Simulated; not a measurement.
Results of a calculation; reference values are marked as such.
The rutherfordium ion Rf2+ inside a hard spherical wall (all orbitals vanish at R), configuration held at [Rn] 5f14 7s2 and not refilled when levels cross. Code: a radial shooting solver on a logarithmic mesh with Libxc functionals. Model: scalar-relativistic Kohn-Sham, LDA (Slater exchange, Perdew-Wang correlation), spin-polarised, spherical densities, point nucleus. Eigenvalues in eV for spin up, with the zero of energy where the potential of the charges vanishes at infinity; a dash marks a level that is unbound or too diffuse for the functional's potential to be trusted. A positive occupied level is held by the wall or, in an anion where self-interaction has pushed it up, behind a barrier. The pressure on the wall is -dE/dV.

| R (bohr) | E (hartree) | kinetic (hartree) | e(6s) | e(6p) | e(5f) | e(7s) | e(6d, empty) | e(7p, empty) | pressure (GPa) |
|---|---|---|---|---|---|---|---|---|---|
| free | -38505.5479 | 48565.621 | -96.901 | -52.218 | -36.460 | -20.717 | -18.591 | -12.900 | 0 |
| 15 | -38505.5479 | 48565.621 | -96.901 | -52.218 | -36.460 | -20.717 | -18.591 | -12.900 | < 0.0001 |
| 12 | -38505.5479 | 48565.621 | -96.901 | -52.218 | -36.460 | -20.717 | -18.591 | -12.899 | < 0.0001 |
| 4 | -38505.2451 | 48567.642 | -93.980 | -49.491 | -33.480 | -15.129 | -15.065 | -0.848 | 73.6 |
| 2.5 | -38500.5267 | 48590.874 | -78.086 | -32.500 | -15.795 | 37.338 | 12.044 | 76.894 | 4140 |
| 2 | -38489.0569 | 48639.894 | -53.556 | -1.106 | 10.615 | 127.23 | 58.287 | 191.14 | 24800 |
| 1.5 | -38437.6264 | 48835.499 | 35.310 | 117.83 | 87.266 | 414.46 | 216.03 | 528.91 | 222000 |

Run times: 7 timed runs behind this needed 0.33 to 0.41 s of wall time each (median 0.38 s), on one thread (processor not recorded).
